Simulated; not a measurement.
Consider the formal loss of a carbene: `FCO[SiH3]` → `[CH]F` + silanol.

Program: an electronic-structure code. Geometries: PBE0-D4/def2-TZVP. ΔE: electronic, gas phase. CBS: MP2 limit from def2 TZ/QZ plus the TZ coupled-cluster correction, frozen cores. This one scheme is used for every species. DFT in def2-TZVPP. One conformer a species, not always the lowest.

| level | ΔE (eV) |
| --- | --- |
| LDA (SPW92) | 4.37 |
| PBE-D4 | 3.82 |
| revPBE-D4 | 3.70 |
| B2PLYP | 3.66 |
| PBE0 | 3.85 |
| r2SCAN0 | 3.91 |
| RPA@PBE/def2-TZVPP | 3.35 |
| HF/def2-SVP | 3.56 |

Task: What does CCSD(T)/CBS give? (Best estimate.)

Result: the program gave: +3.62 eV. The listed levels differ from it by 0.75, 0.20, 0.08, 0.04, 0.23, 0.29, -0.27, -0.06 eV.

Largest T1 diagnostic among the species: 0.018.

At CCSD(T), def2-SVP lies +0.14 eV from the extrapolated value and def2-TZVPP −0.03 eV. In def2-TZVPP, CCSD(T) changes the Hartree–Fock value by +0.30 eV (the triples alone add +0.02 eV) and MP2 changes it by +0.54 eV.

CCSD(T)/CBS has its own doubt, a few kJ/mol and more with outer-core shells, so smaller differences from it don't rank the levels.

Wall times of runs on species here (3 to 9 atoms): CCSD(T)/def2-SVP single point (3 runs), 0.4 to 3.5 s each; PBE0-D4/def2-TZVP vibrational analysis (3 runs), 5.5 s to 2 min each. They ran on 2 threads of Arm Neoverse V1 (where recorded). Some hosts were shared, and the program was a development build.
